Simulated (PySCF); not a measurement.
# ZnSiH3ClO2

ZnSiH3ClO2 is a small molecule, neutral, singlet. The structure, one conformer, was relaxed in the gas phase by PBE0-D3(BJ)/def2-SVP. No frequency run checks that it is a minimum.

SMILES: [OH][Zn][O][SiH2]Cl

```
atom   x (Å)   y (Å)   z (Å)
  O1  -0.563   2.624   1.217
 Zn2  -0.632   0.969   0.603
  O3  -0.844  -0.726   0.028
 Si4   0.414  -1.446  -0.707
 Cl5   1.939   0.018  -0.666
  H6  -1.386   2.924   1.614
  H7   0.173  -1.764  -2.140
  H8   0.944  -2.628   0.023
```

Shieldings: GIAO PBE0/pcSseg-2. Shifts are against computed references at the same level: H TMS (σ 31.24 ppm), Si TMS (σ 341.3 ppm). Core levels by delta-SCF with SCAN, pcX-2 on the ionised atom and pcseg-1 elsewhere, spin-free X2C (2p3/2 is the spin-free 2p value less a third of a first-order spin-orbit splitting); from the vacuum level, for chosen atoms.

(1) Give the NMR and core-level values of the distinct atoms.

(2) Which of O1, O3 holds its core electrons tightest, and by how much against the loosest?

(3) By CAM-B3LYP/def2-SVPD (TDDFT singlets, Tamm-Dancoff triplets, ionisation by delta-SCF), where does absorption start, and what does vertical ionisation take?

## Answers

(1) 
| atoms | bonded to | σ (ppm) | δ (ppm) | core level (eV) |
| --- | --- | --- | --- | --- |
| O1 | 1 Zn + 1 H | 345.1 | - | 1s 537.85 |
| Zn2 | 2 O | 1672.1 | - | - |
| O3 | 1 Si + 1 Zn | 244.1 | - | 1s 537.58 |
| Si4 | 1 Cl + 1 O + 2 H | 354.9 | -13.6 | 2p3/2 108.27 |
| Cl5 | 1 Si | 818.5 | - | 2p3/2 206.04 |
| H6 | 1 O | 31.13 | 0.12 | - |
| H7 H8 | 1 Si | 25.59 | 5.66 | - |

Values are those of this one static structure; atoms that internal rotation interchanges would show their mean in an NMR spectrum.

(2) O1 (bonded to 1 Zn + 1 H), by 0.28 eV over O3 (bonded to 1 Si + 1 Zn).

(3) The lowest singlet lies at 5.79 eV (f 0.015), the strongest of the first 6 at 7.04 eV (f 0.061), the lowest triplet at 5.38 eV; vertical ionisation takes 10.83 eV.

The 3 runs behind this took 2.9 min in all, one thread each of Arm Neoverse V1 on a shared host, launched as `OMP_NUM_THREADS=1 python cluster_run.py task.json out`.
